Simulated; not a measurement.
Species: the nickel ion Ni2+. Configuration: [Ar] 3d8 (the NIST ground configuration).

All-electron calculation, non-relativistic Kohn-Sham, LDA (Slater exchange, Perdew-Wang correlation), spin-unpolarised, spherical densities, point nucleus. Program: a radial shooting solver on a logarithmic mesh with Libxc functionals.

Energy parts (hartree):
part                       energy
total                 -1504.58469
kinetic                1502.92711
electron-nucleus      -3575.24221
Hartree                 627.51245
exchange-correlation    -59.78204

Orbitals (lengths in bohr, moments of r in powers of bohr; r(max) is where P^2 peaks):
orbital  occ.  eigenvalue (hartree)   r(max)
1s          2             -298.5978  0.03620
2s          2             -36.02137   0.2080
2p          6             -31.57888   0.1661
3s          2              -4.67189   0.6484
3p          6              -3.31571   0.6504
3d          8              -1.06218   0.6255
4s          0              -0.78922    2.032
4p          0              -0.54929    2.392

The highest occupied level is 3d at -28.903 eV. For comparison, the ionisation energy in NIST's Atomic Spectra Database is 35.19 eV (measured). In exact Kohn-Sham theory the highest level is minus the ionisation energy, but local and semilocal functionals leave it too shallow, through self-interaction and a potential that decays too fast; potentials with the right tail come closer. Summed over all electrons, <r^2> = 15.86 bohr^2, which gives a Langevin (diamagnetic) susceptibility term of -12.6 x 10^-6 cm^3/mol. Virial ratio -V/T = 2.00110. The density falls to 0.001 e/bohr^3 at r = 2.95 bohr.

Beside tabulated values, note that spin-unpolarised runs miss the spin-polarisation part of the exchange energy of open shells.

Run time: the calculation behind this took 0.07 s on one thread (processor not recorded).
